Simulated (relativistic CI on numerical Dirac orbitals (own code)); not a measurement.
**Sensitivity of the levels of Th⁶³⁺ to α and to the nuclear radius**

Calculated at this level of theory: Dirac-Coulomb-Breit CI, separate exchange-only KLI orbitals for each configuration, derivatives by finite differences, unscaled Slater integrals, QED left out (own radial code, finite nucleus).

Configuration list (outside the closed core [Ne]): 3s²3p⁶3d⁹, 3s²3p⁵3d¹⁰, 3s3p⁶3d¹⁰, 3s²3p⁶3d⁸4s, 3s²3p⁶3d⁸4p, 3s²3p⁴3d¹⁰4s, 3s²3p⁶3d⁸4d, 3s²3p⁵3d⁹4s. Levels of other configurations are missing.

With x = (α/α₀)² − 1 an excitation energy changes as ω = ω₀ + qx; K = 2q/ω₀ is the relative enhancement. Terms are leading LS components, so labels can repeat. The field-shift factor is F = δν/δ⟨r²⟩ for the transition from the lowest level.

Lowest level 3s²3p⁶3d⁹ ²D5/2.

| Level | ω₀ (cm⁻¹) | q (cm⁻¹) | K | F (GHz/fm²) |
| --- | --- | --- | --- | --- |
| 3s²3p⁶3d⁹ ²D3/2 | 1375389 | 1.412e+06 | 2.05 | 89 |
| 3s²3p⁵3d¹⁰ ²P°3/2 | 5443137 | 1.702e+06 | 0.625 | 193 |
| 3s²3p⁵3d¹⁰ ²P°1/2 | 12143026 | 1.096e+07 | 1.8 | -3460 |
| 3s3p⁶3d¹⁰ ²S1/2 | 14887188 | 1.174e+07 | 1.58 | -34800 |
| 3s²3p⁶3d⁸4s ⁴F9/2 | 21057737 | -4.632e+06 | -0.44 | 13000 |
| 3s²3p⁶3d⁸4s ²F7/2 | 21091005 | -4.623e+06 | -0.438 | 13000 |
| 3s²3p⁶3d⁸4s ²D5/2 | 21162503 | -4.621e+06 | -0.437 | 13000 |
| 3s²3p⁶3d⁸4s ²D3/2 | 21179720 | -4.615e+06 | -0.436 | 13000 |
| 3s²3p⁶3d⁸4s ²S1/2 | 21386017 | -4.593e+06 | -0.43 | 13000 |
| 3s²3p⁶3d⁸4p ⁴D°7/2 | 22182595 | -4.325e+06 | -0.39 | 1920 |
| 3s²3p⁶3d⁸4p ²G°9/2 | 22199457 | -4.329e+06 | -0.39 | 1900 |
| 3s²3p⁶3d⁸4p ²P°3/2 | 22287482 | -4.317e+06 | -0.387 | 1920 |
| 3s²3p⁶3d⁸4p ²F°5/2 | 22296560 | -4.319e+06 | -0.387 | 1910 |
| 3s²3p⁶3d⁸4s ⁴F7/2 | 22426869 | -3.206e+06 | -0.286 | 13100 |
| 3s²3p⁶3d⁸4s ⁴F5/2 | 22436795 | -3.201e+06 | -0.285 | 13100 |
| 3s²3p⁶3d⁸4p ²P°1/2 | 22519411 | -4.292e+06 | -0.381 | 1920 |
| 3s²3p⁶3d⁸4s ⁴P5/2 | 22529426 | -3.199e+06 | -0.284 | 13100 |
| 3s²3p⁶3d⁸4s ⁴P3/2 | 22538810 | -3.195e+06 | -0.283 | 13100 |
| 3s²3p⁶3d⁸4s ²G9/2 | 22576042 | -3.22e+06 | -0.285 | 13100 |
| 3s²3p⁶3d⁸4s ²G7/2 | 22585321 | -3.213e+06 | -0.285 | 13100 |
| 3s²3p⁶3d⁸4s ⁴P3/2 | 22587441 | -3.185e+06 | -0.282 | 13100 |
| 3s²3p⁶3d⁸4s ²P1/2 | 22609175 | -3.179e+06 | -0.281 | 13100 |
| 3s²3p⁶3d⁸4p ⁴G°7/2 | 23552832 | -2.905e+06 | -0.247 | 1990 |

At this charge energies of transitions that change n are usually good to better than 1 %, and those within a shell (Δn = 0) to a few per cent.
